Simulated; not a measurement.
The numbers below are computed, except where a source is named.
Bh XV, configuration [Rn] 5f7. Level of theory: Dirac Kohn-Sham, BLYP, spin-unpolarised, spherical densities, finite nucleus; open shells fill j = l - 1/2 first; Fermi nuclear charge, rms radius 5.97 fm (estimated from 0.836 A^(1/3) + 0.57 fm) (a radial shooting solver on a logarithmic mesh with Libxc functionals).

Normalised radial functions P(r) = r R(r) (large component), r in bohr:

r           5f7/2
0.001267   0.0000
0.001676   0.0000
0.002236   0.0000
0.002958   0.0000
0.003914   0.0000
0.005221   0.0000
0.006908   0.0001
0.009213   0.0003
0.01219    0.0008
0.01613    0.0022
0.02151    0.0060
0.02846    0.0152
0.03796    0.0376
0.05023    0.0848
0.06646    0.1761
0.08864    0.3336
0.1173     0.5388
0.1564     0.7242
0.207      0.7232
0.2739     0.3881
0.3653    -0.2895
0.4833    -0.9824
0.6446    -1.3132
0.8529    -1.1208
1.128     -0.6553
1.505     -0.2418
1.991     -0.0532
2.656     -0.0054
3.514     -0.0002

5f7/2: eigenvalue -297.01 eV, 1 radial node at r = 0.327 bohr, <r> = 0.737 bohr, 90 % of the charge inside 1.09 bohr.

Run time: the calculation behind this needed 0.2 s of wall time on one thread (processor not recorded).
